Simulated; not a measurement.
`C[SiH3]` + `C#CN` → `C#CN[SiH3]` + CH₄  (ligand exchange at the Si–C bond)

Isolated molecules relaxed with PBE0-D4/def2-TZVP; ΔE leaves out vibrations. CCSD(T)/CBS is the MP2 limit (def2-TZVPP, def2-QZVPP) plus CCSD(T) − MP2 in def2-TZVPP, frozen cores. This one scheme is used for every species. Functionals use def2-TZVPP. Each species was taken in one conformer, which may not be the lowest.

(1) Is it downhill or uphill in electronic energy at CCSD(T)/CBS, and by how much? (Best estimate.)

(2) What do these levels give: PBE-D4, r2SCANh-D4, PBE-QIDH, CCSD/def2-SVP, CCSD(T)/def2-TZVPP, MP2/CBS(def2)? (Estimate.)

(3) What do rigid-rotor, harmonic-oscillator terms from PBE0-D4/def2-TZVP frequencies (298.15 K, 1 bar) make of the CCSD(T)/CBS value? (Best estimate.)

Largest T1 diagnostic among the species: 0.012.

Results:

(1) The calculation gave: Downhill: ΔE = -13.8 kcal/mol.

(2) The calculation gave: PBE-D4 -11.9, r2SCANh-D4 -13.2, PBE-QIDH -13.2, CCSD/def2-SVP -13.4, CCSD(T)/def2-TZVPP -13.7, MP2/CBS(def2) -14.8 kcal/mol.

(3) The calculation gave: ΔZPE = -0.6 kcal/mol, ΔH = -13.9 kcal/mol, ΔS = -6 J/(mol·K), ΔG = -13.5 kcal/mol.

The D4 term adds −0.7 kcal/mol with B3LYP and −0.4 kcal/mol with PBE0; it sums over pairs of atoms, weighted by their polarisabilities, and B3LYP, whose exchange is more repulsive, gets the larger term. Leaving LDA and LC-ωPBE aside and taking each functional with its dispersion term where it has one, the values, not all of them listed here, spread over 3.1 kcal/mol, from BHLYP-D4 to PBE-D4. From BLYP to BHLYP (50 % exact exchange), in def2-TZVPP and without D4, ΔE moves by −1.1 kcal/mol.

B3LYP here is the variant with VWN-RPA as its local correlation; programs differ in this.

Wall times of runs on species here (5 to 9 atoms): CCSD(T)/def2-SVP single point (4 runs), 0.2 to 2.3 s each on 2 to 4 threads; PBE-D4/def2-TZVPP single point (4 runs), 0.3 to 2.1 s each on 2 to 4 threads; CCSD(T)/def2-TZVPP single point (4 runs), 0.55 to 44 s each on 2 to 4 threads; CCSD(T)/def2-QZVPP single point (2 runs), 4.8 s to 2.9 min each on 2 threads. They ran on AMD EPYC 7B13 or Arm Neoverse V2 (where recorded). Some hosts were shared with other jobs. The program was a development build.
